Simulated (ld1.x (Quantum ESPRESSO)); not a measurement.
## Building the RRKJ potential for Ir (Z = 77) (LDA (PZ), scalar-relativistic).

* Element: iridium
* Generator: ld1.x (Quantum ESPRESSO) 7.5
* Type: norm-conserving RRKJ (Kleinman–Bylander form)
* Functional: LDA (PZ)
* Relativity: scalar-relativistic
* Frozen core: [Kr] 4d10 4f14
* Valence charge: 17
* Reference configuration: 5s2 5p6 5d7 6s1.75 6p0.25
* Partial waves: 5s (bound): rc 1.70 bohr; 5p (bound): rc 1.75 bohr; 5d (bound): rc 1.80 bohr
* Local potential: the d channel
* Core correction: Bessel-smoothed model core, default radius (core density twice the valence density)
* rho0: 0.01

Occupied shells without a wave of their own: 6p, 6s. They enter only through the test configuration that unscreens the potential, and ld1.x also counts them in the model core charge.

All-electron outer shells of the reference configuration (LDA (PZ), scalar-relativistic, ld1.x):

```tsv
shell	level (eV)	outermost node (bohr)	outermost maximum (bohr)
4d	-291.37	0.21	0.42
5s	-98.80	0.50	0.89
4f	-63.04	–	0.39
5p	-55.42	0.54	1.01
5d	-7.83	0.59	1.31
6s	-6.95	1.17	2.38
6p	-1.63	1.39	3.43
```

Does this generation succeed?

No. ld1.x (Quantum ESPRESSO) 7.5 stopped with "run_pseudo: Errors in PS-KS equation": the pseudo-atom solver did not find the valence states with the expected number of nodes, which is the usual sign of a ghost state. Before that it printed "Warning: n=2, l=0 expected 1 nodes, found 2".

Run time: the calculation behind this lasted 1 s of wall time on one thread (processor not recorded).
